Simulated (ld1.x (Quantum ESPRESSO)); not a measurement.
## Pt (Z = 78): RRKJ pseudisation with PW91, scalar-relativistic reference atom.

The input file (ld1.x (Quantum ESPRESSO) 7.5):

```
&input
   title='Pt', zed=78., rel=1, dft='PW91', iswitch=3,
   config='[Xe] 4f14 5d9 5f-2 6s0 6p0',
   nld=4, rlderiv=2.35, eminld=-10.0, emaxld=5.0, deld=0.04
 /
 &inputp
   pseudotype=2, tm=.false., rho0=0.01, lloc=-2, rcloc=1.05,
   nlcc=.true., new_core_ps=.true., rcore=0.85,
   file_pseudopw='Pt.UPF', file_wfcaegen='ae.wfc', file_wfcncgen='nc.wfc', file_beta='beta', file_chi='chi'
 /
4
5S  1  0   2.00   0.00  1.10  1.10  0.0
5P  2  1   6.00   0.00  1.05  1.05  0.0
5D  3  2   9.00   0.00  2.15  2.15  0.0
5F  4  3  -2.00   0.45  2.00  2.00  0.0
 &test
   configts(1)='5s2 5p6 5d9 6s0 6p0'
 /
```

Command:

```bash
ld1.x < Pt.in > Pt.out
```

Resulting log (shortened: banner, matrices, multipoles, cross overlaps and the repeated all-electron block are left out):

```
[... start of the log left out ...]
     s(4D/4D) =  1.000000  <r> =   0.4682  <r2> =    0.2534  r(max) =   0.4193
     s(4F/4F) =  1.000000  <r> =   0.5162  <r2> =    0.3248  r(max) =   0.3842
     s(5D/5D) =  1.000000  <r> =   1.6461  <r2> =    3.2372  r(max) =   1.2596
     s(6S/6S) =  1.000000  <r> =   2.7111  <r2> =    8.3444  r(max) =   2.2951
     s(6P/6P) =  1.000000  <r> =   3.7257  <r2> =   15.7875  r(max) =   3.0981

     ------------------------ End of All-electron run ------------------------

     --------------------- Generating NC pseudopotential ---------------------

      Generating local potential from pseudized AE potential:
      Matching radius rcloc =   1.0500
      Enforcing V''(0)=0 (lloc=-2)

      Local pseudo, rcloc= 1.044 Estimated cut-off energy=    28.80 Ry

      Computing core charge for nlcc:

       r > 0.85 : true rho core
      Core charge pseudized with two Bessel functions
      Integrated core pseudo-charge :  22.76

      Wfc   5S  rcut= 1.098  Estimated cut-off energy=       41.41 Ry
      Using 4 Bessel functions for this wfc, rho(0) = 0.010
      This function has    0 nodes for 0 < r <    1.098

      Wfc   5P  rcut= 1.044  Estimated cut-off energy=      160.61 Ry
     l=   1 Node at 0.29179353
      This function has    1 nodes for 0 < r <    1.044

 %%%%%%%%%%%%%%%%%%%%%%%%%%%%%%%%%%%%%%%%%%%%%%%%%%%%%%%%%%%%%%%%%%%%%%%%%%%%%%
     Error in routine compute_phi (1):
     phi has nodes before r_c
 %%%%%%%%%%%%%%%%%%%%%%%%%%%%%%%%%%%%%%%%%%%%%%%%%%%%%%%%%%%%%%%%%%%%%%%%%%%%%%

     stopping ...
```

The run stopped because the RRKJ expansion in Bessel functions gave a pseudo-wave with a node inside its radius.

The run took about 0.11 s on one core of a shared server CPU.
